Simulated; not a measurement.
```yaml
crystal:
  periodic: [false, false, false]
  atoms:
    - {symbol: P, position_ang: [0.352279, 4.056622, -1.569899]}
    - {symbol: N, position_ang: [-0.053140, 0.390932, -1.145204]}
    - {symbol: C, position_ang: [-1.451615, -1.320510, 1.252955]}
    - {symbol: Si, position_ang: [1.814293, -2.812638, -0.605207]}
    - {symbol: H, position_ang: [0.703906, 4.980694, 1.422727]}
    - {symbol: H, position_ang: [-2.665476, 4.910133, -1.593868]}
    - {symbol: H, position_ang: [-3.673090, -2.085071, 0.786375]}
    - {symbol: H, position_ang: [-1.209271, -0.400227, 3.458343]}
    - {symbol: H, position_ang: [1.684598, -5.072444, -2.943285]}
    - {symbol: H, position_ang: [4.680335, -2.760134, 0.943664]}
basis:
  gaussian: {orbitals: def2-mTZVPP}
hamiltonian: {xc: {name: r2SCAN}, dispersion: rvv10}
output: {forces: true}
```

```sh
$ dft run in.yaml --threads 2 --pin off --events-out ev --progress --plain --max-ram 4352MiB
```

Shortened log:

```
Functional definition: r2SCAN+rVV10
1177 factors; their error is unknown
mean field evaluation 1: about -19685.3596 eV, gradient 1.2e2 eV
mean field evaluation 2: about -19330.4045 eV, gradient 1.5e2 eV
mean field evaluation 4: about -19542.1673 eV, gradient 1.4e2 eV
mean field evaluation 8: about -19744.1666 eV, gradient 1.0e1 eV
mean field evaluation 16: about -19745.5106 eV, gradient 1.1e0 eV
mean field evaluation 32: about -19745.5158 eV, gradient 1.8e-4 eV
mean field -19745.53420885 eV, -725.6349981713 hartree, gradient 3.5e-6 eV, S^2 0.000000; 19 other end points of the search recorded, 0 dependent functions left out
reference -19745.53422590 eV, -725.6349987980 hartree; 24, 24 occupied and 103, 103 virtual orbitals, 1177 factors
Total energy: -19745.53422590 eV, -725.6349987980 hartree
Atom 0 at     0.352279     4.056622    -1.569899 Å, force    -1.297930     0.023079     1.489258 eV/Å
Atom 1 at    -0.053140     0.390932    -1.145204 Å, force     0.041682    -0.097020     0.447835 eV/Å
Atom 2 at    -1.451615    -1.320510     1.252955 Å, force    -1.193353     0.240401     0.976469 eV/Å
Atom 3 at     1.814293    -2.812638    -0.605207 Å, force     0.667545    -0.145382    -0.313337 eV/Å
Atom 4 at     0.703906     4.980694     1.422727 Å, force    -0.171001    -0.445267    -1.397835 eV/Å
Atom 5 at    -2.665476     4.910133    -1.593868 Å, force     1.437944    -0.430605     0.021939 eV/Å
Atom 6 at    -3.673090    -2.085071     0.786375 Å, force     1.956080     0.810906     0.529240 eV/Å
Atom 7 at    -1.209271    -0.400227     3.458343 Å, force    -0.391634    -0.781409    -2.011481 eV/Å
Atom 8 at     1.684598    -5.072444    -2.943285 Å, force     0.064288     0.861222     0.890893 eV/Å
Atom 9 at     4.680335    -2.760134     0.943664 Å, force    -1.113622    -0.035924    -0.632980 eV/Å
Dipole moment:     0.280460    -0.123723    -0.127865 e Å
```

In this input the geometry is stretched to more than twice its size. The run converged. The result belongs to that input, not to the molecule as meant.
